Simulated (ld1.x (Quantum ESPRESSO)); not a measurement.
# Cf (Z = 98) TM: all-electron and pseudo phase curves

Cf (Z = 98), norm-conserving Troullier–Martins (Kleinman–Bylander form), made with ld1.x (Quantum ESPRESSO) 7.5 (PBEsol, fully relativistic). Core [Xe] 4f14 5d10, reference 5f9 6s2 6p6 6d1 7s2 7p0. Waves: 6s (bound): rc 1.45 bohr; 6p (bound): rc 2.45 bohr; 6d (bound): rc 2.75 bohr; 5f (bound): rc 1.05 bohr. Local part: all-electron potential smoothed inside 1.95 bohr (lloc = -1). Core correction: Bessel-smoothed model core inside 0.90 bohr.

Open shells are filled in proportion to 2j + 1 (rel_dist='average').

Occupied shells without a wave of their own: 7s. They enter only through the test configuration that unscreens the potential, and ld1.x also counts them in the model core charge.

The phase is arctan(r·u′/u) with u = r·R(r), unwrapped; energies in Ry, scanned from -6 to 5 Ry. A pole is an energy at which the radial function vanishes at the test radius. The pseudo phase is shifted by a multiple of π to meet the all-electron one at the reference energy, and phase errors are pseudo minus all-electron; the curves can meet again beyond the range given. Levels narrower than the energy grid can be missing from the lists of poles.

Problem. For each channel, where are the poles, and over which energies does the pseudopotential scatter like the atom?

Solution.

| channel | radius (bohr) | reference energy (Ry) | poles, all-electron | poles, pseudo | unbroken range about the reference energy with phases within 0.05 rad | phase error 1 Ry above the reference energy (rad) |
| --- | --- | --- | --- | --- | --- | --- |
| s | 2.99 | -4.40 | -4.37, 1.96 | -4.37, 2.09 | below -0.4 | +0.000 |
| p1/2 | 2.99 | -2.76 | -2.69, 3.04 | -2.69, 2.68 | below 0.0 | -0.001 |
| p3/2 | 2.99 | -1.76 | -1.57, 4.14 | -1.57, 3.19 | below 0.4 | -0.003 |
| d3/2 | 2.99 | -0.16 | 0.66 | 0.65 | below 2.2 | -0.003 |
| d5/2 | 2.99 | -0.12 | 0.82 | 0.81 | below 2.3 | -0.004 |
| f5/2 | 2.99 | -0.67 | -0.63, 3.73 | -0.63, 3.91 | below 1.3 | +0.003 |
| f7/2 | 2.99 | -0.54 | -0.49, 3.80 | -0.49, 3.97 | below 1.4 | +0.003 |

A Bessel basis up to 400 Ry misses an occupied level by 0.06 Ry, so cutoffs and ghosts were not judged. ld1.x takes every shell without a wave as core, so the model core holds the 7s electrons as well and exchange and correlation see them twice. This cancels in the reference configuration, but the file is broken for other ones, and its errors say nothing about a proper core correction.

Phases in the p3/2 channel:

```json
{"E (Ry)": "-6.00", "all-electron": "1.424", "pseudo": "1.424"}
{"E (Ry)": "-5.74", "all-electron": "1.420", "pseudo": "1.420"}
{"E (Ry)": "-5.48", "all-electron": "1.416", "pseudo": "1.416"}
{"E (Ry)": "-5.22", "all-electron": "1.411", "pseudo": "1.411"}
{"E (Ry)": "-4.96", "all-electron": "1.406", "pseudo": "1.406"}
{"E (Ry)": "-4.70", "all-electron": "1.400", "pseudo": "1.400"}
{"E (Ry)": "-4.44", "all-electron": "1.393", "pseudo": "1.393"}
{"E (Ry)": "-4.18", "all-electron": "1.386", "pseudo": "1.386"}
{"E (Ry)": "-3.92", "all-electron": "1.377", "pseudo": "1.377"}
{"E (Ry)": "-3.66", "all-electron": "1.367", "pseudo": "1.366"}
{"E (Ry)": "-3.40", "all-electron": "1.353", "pseudo": "1.353"}
{"E (Ry)": "-3.14", "all-electron": "1.337", "pseudo": "1.337"}
{"E (Ry)": "-2.88", "all-electron": "1.314", "pseudo": "1.313"}
{"E (Ry)": "-2.62", "all-electron": "1.278", "pseudo": "1.277"}
{"E (Ry)": "-2.36", "all-electron": "1.210", "pseudo": "1.209"}
{"E (Ry)": "-2.10", "all-electron": "0.995", "pseudo": "0.993"}
{"E (Ry)": "-1.84", "all-electron": "-0.897", "pseudo": "-0.898"}
{"E (Ry)": "-1.58", "all-electron": "-1.565", "pseudo": "-1.565"}
{"E (Ry)": "-1.32", "all-electron": "-1.683", "pseudo": "-1.684"}
{"E (Ry)": "-1.06", "all-electron": "-1.742", "pseudo": "-1.744"}
{"E (Ry)": "-0.80", "all-electron": "-1.787", "pseudo": "-1.790"}
{"E (Ry)": "-0.54", "all-electron": "-1.830", "pseudo": "-1.835"}
{"E (Ry)": "-0.28", "all-electron": "-1.878", "pseudo": "-1.887"}
{"E (Ry)": "-0.02", "all-electron": "-1.939", "pseudo": "-1.954"}
{"E (Ry)": "0.24", "all-electron": "-2.023", "pseudo": "-2.052"}
{"E (Ry)": "0.50", "all-electron": "-2.154", "pseudo": "-2.216"}
{"E (Ry)": "0.76", "all-electron": "-2.382", "pseudo": "-2.530"}
{"E (Ry)": "1.02", "all-electron": "-2.810", "pseudo": "-3.137"}
{"E (Ry)": "1.28", "all-electron": "-3.452", "pseudo": "-3.814"}
{"E (Ry)": "1.54", "all-electron": "-3.960", "pseudo": "-4.195"}
{"E (Ry)": "1.80", "all-electron": "-4.234", "pseudo": "-4.387"}
{"E (Ry)": "2.06", "all-electron": "-4.385", "pseudo": "-4.498"}
{"E (Ry)": "2.32", "all-electron": "-4.478", "pseudo": "-4.570"}
{"E (Ry)": "2.58", "all-electron": "-4.541", "pseudo": "-4.623"}
{"E (Ry)": "2.84", "all-electron": "-4.586", "pseudo": "-4.665"}
{"E (Ry)": "3.10", "all-electron": "-4.621", "pseudo": "-4.700"}
{"E (Ry)": "3.36", "all-electron": "-4.649", "pseudo": "-4.734"}
{"E (Ry)": "3.62", "all-electron": "-4.673", "pseudo": "-4.767"}
{"E (Ry)": "3.88", "all-electron": "-4.694", "pseudo": "-4.804"}
{"E (Ry)": "4.14", "all-electron": "-4.712", "pseudo": "-4.851"}
{"E (Ry)": "4.40", "all-electron": "-4.729", "pseudo": "-4.919"}
{"E (Ry)": "4.66", "all-electron": "-4.746", "pseudo": "-5.041"}
{"E (Ry)": "4.92", "all-electron": "-4.762", "pseudo": "-5.354"}
```

Cost: the calculation behind this needed 11 s on one thread (processor not recorded).
